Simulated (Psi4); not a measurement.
Cl3OSi, charge -1, singlet, geometry from GFN2-xTB (a state made from the parent by changing its charge) (a gas-phase anion, which may not be bound at this level), atoms displaced at random by about 0.05 Å a coordinate; PBE0/STO-3G (Psi4).

Input for Psi4:
```
memory 2 GB

molecule mol {
-1 1
O    -0.084315   -0.023475    1.968175
Si    0.066531   -0.026747    0.383010
Cl    1.673772   -0.575417   -0.507613
Cl   -0.352825    1.872557   -0.398039
Cl   -1.449157   -1.220222   -0.333538
}

set {
  basis sto-3g
  reference rks
  intrafrag_hess simple
}

optimize('pbe0')
print_variables()
```

It wrote (shortened):

```
gradient() will perform analytic gradient computation.

   => Loading Basis Set <=

    Name: STO-3G
    Role: ORBITAL
    Keyword: BASIS

         ---------------------------------------------------------
                                   SCF
               by Justin Turney, Rob Parrish, Andy Simmonett
                          and Daniel G. A. Smith
                              RKS Reference
         ---------------------------------------------------------

  ==> Geometry <==

    Molecular point group: c1
    Full point group: C1

    Geometry (in Angstrom), charge = -1, multiplicity = 1:

       Center              X                  Y                   Z               Mass
    ------------   -----------------  -----------------  -----------------  -----------------
         O           -0.057644677438    -0.033993347486     1.975810888401    15.994914619570
         SI           0.093201322562    -0.037265347486     0.390645888401    27.976926534650
         CL           1.700442322562    -0.585935347486    -0.499977111599    34.968852682000
         CL          -0.326154677438     1.862038652514    -0.390403111599    34.968852682000
         CL          -1.422486677438    -1.230740347486    -0.325902111599    34.968852682000

  Running in c1 symmetry.

  Rotational constants: A =      0.06536  B =      0.06195  C =      0.04641 [cm^-1]
  Rotational constants: A =   1959.33606  B =   1857.16304  C =   1391.24288 [MHz]
  Nuclear repulsion =  438.274439052957803

  Charge       = -1
  Multiplicity = 1
  Electrons    = 74
  Nalpha       = 37
  Nbeta        = 37

  ==> Algorithm <==

  SCF Algorithm Type is DF.
  DIIS enabled.
  MOM disabled.
  Fractional occupation disabled.
  Guess Type is SAD.
  Energy threshold   = 1.00e-08
  Density threshold  = 1.00e-08
  Integral threshold = 1.00e-12

  ==> Primary Basis <==

  Basis Set: STO-3G
    Blend: STO-3G
    Number of shells: 23
    Number of basis functions: 41
    Number of Cartesian functions: 41
    Spherical Harmonics?: true
    Max angular momentum: 1

  ==> DFT Potential <==

   => LibXC <=

    Version 7.1.2
    S. Lehtola, C. Steigemann, M. J. T. Oliveira, and M. A. L. Marques,  SoftwareX 7, 1–5 (2018) (10.1016/j.softx.2017.11.002)

   => Composite Functional: PBE0 <=

    PBE0 Hyb-GGA Exchange-Correlation Functional

    C. Adamo and V. Barone,  J. Chem. Phys. 110, 6158 (1999) (10.1063/1.478522)
    M. Ernzerhof and G. E. Scuseria,  J. Chem. Phys. 110, 5029 (1999) (10.1063/1.478401)

    Deriv               =              1
    GGA                 =           TRUE
    Meta                =          FALSE

    Exchange Hybrid     =           TRUE
    MP2 Hybrid          =          FALSE

   => Exchange Functionals <=

    0.7500   Perdew, Burke & Ernzerhof

   => Exact (HF) Exchange <=

    0.2500               HF

   => Correlation Functionals <=

    1.0000   Perdew, Burke & Ernzerhof

   => LibXC Density Thresholds  <==

    XC_HYB_GGA_XC_PBEH:  1.00E-15

   => Molecular Quadrature <=

    Radial Scheme          =       TREUTLER
    Pruning Scheme         =           NONE
    Nuclear Scheme         =       TREUTLER

    Blocking Scheme        =         OCTREE
    BS radius alpha        =              1
    Pruning alpha          =              1
    Radial Points          =             75
    Spherical Points       =            302
    Total Points           =         100844
    Total Blocks           =            828
    Max Points             =            256
    Max Functions          =             33
    Weights Tolerance      =       1.00E-15

   => Loading Basis Set <=

    Name: (STO-3G AUX)
    Role: JKFIT
    Keyword: DF_BASIS_SCF

  ==> Integral Setup <==

  SCF_SUBTYPE=INCORE selected. In-core MEM_DF algorithm will be used.
  Using in-core AOs.

  ==> MemDFJK: Density-Fitted J/K Matrices <==

    J tasked:                   Yes
    K tasked:                   Yes
    wK tasked:                   No
    Algorithm:                 Core
    Schwarz Cutoff:           1E-12
    Mask sparsity (%):      12.6115
    Fitting Condition:        1E-10

   => Auxiliary Basis Set <=

  Basis Set: (STO-3G AUX)
    Blend: DEF2-UNIVERSAL-JKFIT
    Number of shells: 177
    Number of basis functions: 589
    Number of Cartesian functions: 713
    Spherical Harmonics?: true
    Max angular momentum: 4

  Minimum eigenvalue in the overlap matrix is 2.8843152774E-01.
  Reciprocal condition number of the overlap matrix is 1.5467854812E-01.
    Using symmetric orthogonalization.

  ==> Pre-Iterations <==

  SCF Guess: Superposition of Atomic Densities via on-the-fly atomic UHF (no occupation information).

   -------------------------
    Irrep   Nso     Nmo
   -------------------------
     A         41      41
   -------------------------
    Total      41      41
   -------------------------

  ==> Iterations <==

                           Total Energy        Delta E     RMS |[F,P]|

   @DF-RKS iter SAD: -1724.39615242244099   -1.72440e+03   0.00000e+00
   @DF-RKS iter   1: -1725.08824054453112   -6.92088e-01   1.38533e-02 DIIS/ADIIS
   @DF-RKS iter   2: -1721.56421300344391    3.52403e+00   5.96586e-02 DIIS/ADIIS
   @DF-RKS iter   3: -1725.27063508444780   -3.70642e+00   1.04694e-02 DIIS/ADIIS
   @DF-RKS iter   4: -1725.37694194815140   -1.06307e-01   1.70124e-03 DIIS/ADIIS
   @DF-RKS iter   5: -1725.38000515411477   -3.06321e-03   3.66223e-04 DIIS/ADIIS
   @DF-RKS iter   6: -1725.38019242309701   -1.87269e-04   2.48000e-05 DIIS
   @DF-RKS iter   7: -1725.38019302594421   -6.02847e-07   1.30086e-05 DIIS
   @DF-RKS iter   8: -1725.38019321697357   -1.91029e-07   2.49682e-06 DIIS
   @DF-RKS iter   9: -1725.38019322412947   -7.15590e-09   1.68994e-08 DIIS
   @DF-RKS iter  10: -1725.38019322412856    9.09495e-13   2.17453e-09 DIIS
  Energy and wave function converged.

  ==> Post-Iterations <==

   Electrons on quadrature grid:
      Ntotal   =   73.9999974061 ; deviation = -2.594e-06

    Orbital Energies [Eh]
[...]
  @DF-RKS Final Energy: -1725.42616856067980
    Total Energy =                      -1725.4261685606797982
  @DF-RKS Final Energy: -1725.42647078943310
    Total Energy =                      -1725.4264707894330968
  @DF-RKS Final Energy: -1725.42656153367216
    Total Energy =                      -1725.4265615336721567
  @DF-RKS Final Energy: -1725.42662062929344
    Total Energy =                      -1725.4266206292934385
  @DF-RKS Final Energy: -1725.42662095707919
    Total Energy =                      -1725.4266209570791943
  @DF-RKS Final Energy: -1725.42661669486893
    Total Energy =                      -1725.4266166948689261
  @DF-RKS Final Energy: -1725.42662355909374
    Total Energy =                      -1725.4266235590937413
[...]

    			-----------------------------------------

	                            ===> Fragment 1 <==

	 Z (Atomic Numbers)          Masses                          Geom
	       8.000000            15.994915          0.10351685 -0.03736609  3.96607128
	      14.000000            27.976927          0.02736612 -0.00965551  1.04048831
	      17.000000            34.968853          3.41557801 -1.20557438 -0.98349777
	      17.000000            34.968853         -0.69297348  3.59568454 -0.82877214
	      17.000000            34.968853         -2.79184796 -2.36529382 -0.83427492

	 - Coordinate -           - BOHR/RAD -       - ANG/DEG -
	 R(1,2)           =         2.926705           1.548746
	 R(2,3)           =         4.123921           2.182285
	 R(2,4)           =         4.124500           2.182591
	 R(2,5)           =         4.124529           2.182607
	 B(1,2,3)         =         2.056104         117.806073
	 B(1,2,4)         =         2.055398         117.765626
	 B(1,2,5)         =         2.056401         117.823082
	 B(3,2,4)         =         1.746249         100.052677
	 B(3,2,5)         =         1.744543          99.954942
	 B(4,2,5)         =         1.745546         100.012409
	 O(1,2,3,4)       =         0.758852          43.479003
	 O(1,2,3,5)       =        -0.758921         -43.482968
	 O(1,2,4,5)       =         0.758997          43.487297
	 O(3,2,1,4)       =        -0.872106         -49.968016
	 O(3,2,1,5)       =         0.873182          50.029635
	 O(3,2,4,5)       =        -1.297105         -74.318626
	 O(4,2,1,3)       =         0.872549          49.993398
	 O(4,2,1,5)       =        -0.873066         -50.023013
	 O(4,2,3,5)       =         1.296477          74.282635
	 O(5,2,1,3)       =        -0.872995         -50.018932
	 O(5,2,1,4)       =         0.872436          49.986914
	 O(5,2,3,4)       =        -1.297548         -74.344023

	        --- Internal Coordinate Step in ANG or DEG, aJ/ANG or AJ/DEG ---
	-------------------------------------------------------------------------------
	           Coordinate      Previous         Force          Change          New
	           ----------      --------        ------          ------        ------
	               R(1,2)       1.54875       -0.00080       -0.00008       1.54866
	               R(2,3)       2.18228        0.00044       -0.00006       2.18223
	               R(2,4)       2.18259       -0.00137       -0.00018       2.18241
	               R(2,5)       2.18261       -0.00003       -0.00005       2.18256
	             B(1,2,3)     117.80607       -0.00000       -0.00448     117.80159
	             B(1,2,4)     117.76563        0.00000       -0.00141     117.76422
	             B(1,2,5)     117.82308       -0.00000       -0.01233     117.81075
	             B(3,2,4)     100.05268       -0.00000       -0.01537     100.03731
	             B(3,2,5)      99.95494        0.00001        0.03827      99.99321
	             B(4,2,5)     100.01241       -0.00000       -0.00002     100.01239
	           O(1,2,3,4)      43.47900        0.00000        0.01555      43.49456
	           O(1,2,3,5)     -43.48297        0.00000        0.00724     -43.47573
	           O(1,2,4,5)      43.48730        0.00000        0.01375      43.50105
	           O(3,2,1,4)     -49.96802       -0.00001       -0.02189     -49.98990
	           O(3,2,1,5)      50.02963       -0.00001       -0.02488      50.00475
	           O(3,2,4,5)     -74.31863        0.00000        0.01812     -74.30051
	           O(4,2,1,3)      49.99340        0.00000        0.01998      50.01337
	           O(4,2,1,5)     -50.02301       -0.00000       -0.00954     -50.03255
	           O(4,2,3,5)      74.28264        0.00000        0.00584      74.28848
	           O(5,2,1,3)     -50.01893        0.00000        0.01994     -49.99900
	           O(5,2,1,4)      49.98691        0.00000        0.01639      50.00331
	           O(5,2,3,4)     -74.34402        0.00001        0.02784     -74.31618
	-------------------------------------------------------------------------------

	                                 ==> Convergence Check <==

	Measures of convergence in internal coordinates in au.

	Criteria marked as inactive (o), active & met (*), and active & unmet ( ).

	----------------------------------------------------------------------------------------------
	   Step    Total Energy     Delta E     Max Force     RMS Force      Max Disp      RMS Disp
	----------------------------------------------------------------------------------------------
	  Convergence Criteria     1.00e-06 *    3.00e-04 *             o    1.20e-03 *             o
	----------------------------------------------------------------------------------------------
	    10   -1725.42662356   -6.86e-06      1.66e-04 *    6.30e-05 o    6.68e-04 *    2.95e-04 o  ~
	----------------------------------------------------------------------------------------------

Next Geometry in Ang
	Fragment 1 (Ang)

	    O   0.0547132151  -0.0199134429   2.0985400721
	   Si   0.0144761876  -0.0052889069   0.5504680248
	   Cl   1.8077675971  -0.6374595386  -0.5203197386
	   Cl  -0.3664786659   1.9024451846  -0.4386368254
	   Cl  -1.4778600903  -1.2515338147  -0.4411855084

    Final optimized geometry and variables:
    Molecular point group: c1
    Full point group: C1

    Geometry (in Angstrom), charge = -1, multiplicity = 1:

    O            0.054778758565    -0.019773284017     2.098754537360
    SI           0.014481529568    -0.005109476808     0.550602702137
    CL           1.807446043633    -0.637962488533    -0.520444608477
    CL          -0.366705774076     1.902754315659    -0.438567330717
    CL          -1.477382314027    -1.251659584811    -0.441479275811

  Variable Map:
  ----------------------------------------------------------------------------
[...]
  Array Variable Map:
  ----------------------------------------------------------------------------
[...]
Optimizer: Optimization complete!
```
